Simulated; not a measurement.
Calculated with an electronic-structure code (gas phase, PBE0-D4/def2-TZVP geometries, no zero-point term in ΔE). CCSD(T)/CBS adds triple-zeta CCSD(T) − MP2 to the extrapolated MP2 energy (def2 sets, frozen cores). This one scheme is used for every species. DFT in def2-TZVPP.

`BC(C)F` → `BC` + `[CH]F`  (formal loss of a carbene)

```tsv
level	ΔE (kcal/mol)
ωB97M-V	85.9
HF/def2-SVP	79.3
CCSD(T)/def2-SVP	85.5
HF/def2-QZVPP	75.9
```

Problem. What does CCSD(T)/CBS give? (An estimate is asked.)

Solution. The program gave: +86.4 kcal/mol. The listed levels differ from it by -0.5, -7.1, -0.9, -10.5 kcal/mol.

Largest T1 diagnostic among the species: 0.018.

At CCSD(T), def2-SVP lies −0.9 kcal/mol from the extrapolated value and def2-TZVPP −1.6 kcal/mol. In def2-TZVPP, CCSD(T) changes the Hartree–Fock value by +8.7 kcal/mol (the triples alone add +0.5 kcal/mol) and MP2 changes it by +14.9 kcal/mol.

CCSD(T)/CBS has its own doubt, a few kJ/mol and more with outer-core shells, so smaller differences from it don't rank the levels.

Wall-clock times of runs on species here (3 to 10 atoms): CCSD(T)/def2-SVP single point (3 runs), 0.46 to 2.6 s each; PBE0-D4/def2-TZVP vibrational analysis (3 runs), 5.5 to 99 s each. They ran on 2 threads of Arm Neoverse V2 (where recorded). Some hosts were shared, and the program was a development build.
